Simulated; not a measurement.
Results of a calculation; reference values are marked as such.
Pa4+, configuration [Rn] 5f1 (the NIST ground configuration). Level of theory: Dirac Kohn-Sham, BLYP, spin-unpolarised, spherical densities, point nucleus; open shells fill j = l - 1/2 first (a radial shooting solver on a logarithmic mesh with Libxc functionals).

Radial electron density D(r) = 4 pi r^2 rho(r):

| r (bohr) | D(r) (e/bohr) |
|---|---|
| 0.001539 | 37.88 |
| 0.001792 | 45.39 |
| 0.002069 | 53.48 |
| 0.00239 | 62.54 |
| 0.002782 | 73.04 |
| 0.003213 | 83.70 |
| 0.00374 | 95.41 |
| 0.004319 | 106.5 |
| 0.004988 | 117.0 |
| 0.005807 | 126.8 |
| 0.006707 | 134.1 |
| 0.007746 | 138.8 |
| 0.009017 | 140.4 |
| 0.01041 | 138.9 |
| 0.01203 | 134.8 |
| 0.014 | 129.2 |
| 0.01617 | 124.7 |
| 0.01867 | 123.1 |
| 0.02174 | 126.7 |
| 0.02511 | 135.8 |
| 0.029 | 149.2 |
| 0.03376 | 164.0 |
| 0.03898 | 173.8 |
| 0.04502 | 175.1 |
| 0.05241 | 166.7 |
| 0.06053 | 153.4 |
| 0.07047 | 142.8 |
| 0.08138 | 143.1 |
| 0.09398 | 154.0 |
| 0.1094 | 167.3 |
| 0.1264 | 168.6 |
| 0.1459 | 152.6 |
| 0.1699 | 125.2 |
| 0.1962 | 106.3 |
| 0.2266 | 105.3 |
| 0.2638 | 116.7 |
| 0.3046 | 121.4 |
| 0.3518 | 108.7 |
| 0.4096 | 81.59 |
| 0.473 | 57.46 |
| 0.5463 | 43.89 |
| 0.636 | 38.71 |
| 0.7345 | 35.09 |
| 0.8482 | 28.90 |
| 0.9875 | 21.11 |
| 1.14 | 15.31 |
| 1.328 | 11.59 |
| 1.533 | 9.228 |
| 1.771 | 6.901 |
| 2.061 | 4.359 |
| 2.381 | 2.334 |
| 2.749 | 1.014 |
| 3.201 | 0.3276 |
| 3.696 | 0.08589 |
| 4.269 | 0.01654 |
| 4.97 | 0.001996 |
| 5.739 | 0.0001840 |

D(r) has 4 maxima, at r = 0.00902, 0.0429, 0.119, 0.297 bohr, and minima at 0.0184, 0.0757, 0.213 bohr, inside which lie 2.07, 10.95, 30.18 electrons.

Cost: the calculation behind this took 0.2 s of wall time on one thread (processor not recorded).
